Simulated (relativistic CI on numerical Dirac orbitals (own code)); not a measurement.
## Radial parameters of Mc97+

Calculated at this level of theory: Dirac-Coulomb-Breit CI, separate exchange-only KLI orbitals for each configuration, QED by a radiative potential, unscaled Slater integrals (own radial code, finite nucleus).

Slater integrals F^k, G^k are unscaled and averaged over j, outside the closed core [Ne]; ζ comes from projecting the Hamiltonian with its Breit term on Σ l·s of the shell.

- 3s2 3p5 3d: ζ(3p) = 1.8405e+07, F^2(3p,3d) = 925340, G^1(3p,3d) = 983460, G^3(3p,3d) = 651840, ζ(3d) = 1.9176e+06 cm⁻¹; <r>(3p) = 0.1033, <r^2>(3p) = 0.01262, <r>(3d) = 0.09651, <r^2>(3d) = 0.01078 (bohr units).
- 3s 3p6 3d: G^2(3s,3d) = 856420, ζ(3d) = 1.9247e+06 cm⁻¹; <r>(3s) = 0.09734, <r^2>(3s) = 0.01101, <r>(3d) = 0.09651, <r^2>(3d) = 0.01078 (bohr units).
- 3s2 3p5 4s: ζ(3p) = 1.8488e+07, G^1(3p,4s) = 149610 cm⁻¹; <r>(3p) = 0.1031, <r^2>(3p) = 0.01257, <r>(4s) = 0.1881, <r^2>(4s) = 0.04022 (bohr units).

Averages of the first 10 configurations, taken without configuration mixing, which lowers the lowest level and can move excited configurations by several eV; other configurations of the list can lie among them:

| Configuration | Parity | States | Average energy above the lowest level (eV) |
| --- | --- | --- | --- |
| 3s2 3p6 | even | 1 | 1.5 |
| 3s2 3p5 3d | odd | 60 | 1954.6 |
| 3s 3p6 3d | even | 20 | 4660.9 |
| 3s2 3p5 4s | odd | 12 | 7114.2 |
| 3s2 3p5 4p | even | 36 | 8170.0 |
| 3s2 3p5 4d | odd | 60 | 8964.3 |
| 3s2 3p5 4f | even | 84 | 9275.9 |
| 3s 3p6 4s | even | 4 | 9831.5 |
| 3p6 3d2 | even | 45 | 9342.2 |
| 3p5 3d3 | odd | 720 | 11290.0 |

Timing: the calculation behind this took 1.3 s of wall time on one thread of Arm Neoverse V1. The host was shared, so the time is rough.
